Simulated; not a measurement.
Ideal-gas functions of `OC1(F)N[SiH2]1` at 400 K and 1 bar, from a frequency run at PBE0-D4/def2-TZVP.

Molar mass 93.13 g/mol, point group C1 (symmetry number 1), electronic degeneracy 1, moments of inertia 75.34, 148.008, 170.545 u Å². Harmonic wavenumbers (cm⁻¹, unscaled): 206, 222, 348, 415, 456, 533, 560, 642, 672, 721, 772, 943, 965, 1059, 1167, 1274, 1373, 2250, 2269, 3596, 3774.

Use S(trans) = R[1.5 ln M + 2.5 ln T − 1.1517]; rotational temperatures θ = 24.2544 K / I; S(rot) = R[ln(√π/σ · √(T³/θAθBθC)) + 1.5]; for each mode x = 1.438777 ν̃/T, S = R[x/(eˣ − 1) − ln(1 − e⁻ˣ)] and H = RT x/(eˣ − 1); 1 cm⁻¹ = 0.0119627 kJ/mol; R = 8.31446 J/(mol·K).

Problem. By hand: the entropy, in J/(mol·K).

Solution. Translation 171.5. Rotation: θ = 0.3219, 0.1639, 0.1422 K, giving 112.3. Vibration, mode by mode: 10.99, 10.40, 6.97, 5.71, 5.07, 4.07, 3.77, 2.99, 2.74, 2.39, 2.07, 1.27, 1.19, 0.90, 0.66, 0.48, 0.36, 0.02, 0.02, 0.00, 0.00, in all 62.1. Electronic 0.0. Sum 345.9 J/(mol·K).

Problem. By hand: H − E and G − E in kJ/mol, counted from the electronic energy.

Solution. Zero-point energy ½ × 24217 × 0.0119627 = 144.9; thermal vibration 15.5; translation, rotation and pV give 4 RT = 13.3. H − E = 173.7 kJ/mol, and G − E = 173.7 − 400 × 345.9/1000 = 35.3 kJ/mol.

Vibration gives 18 % of the entropy. The sum counts one conformer and one mirror image; others add a mixing term.

Wall times of runs on this molecule (9 atoms): PBE0-D4/def2-TZVP relaxation, 73 s; PBE0-D4/def2-TZVP vibrational analysis, 2.9 min. They ran on 2 threads of Arm Neoverse V1. The hosts were shared, and the program was a development build.
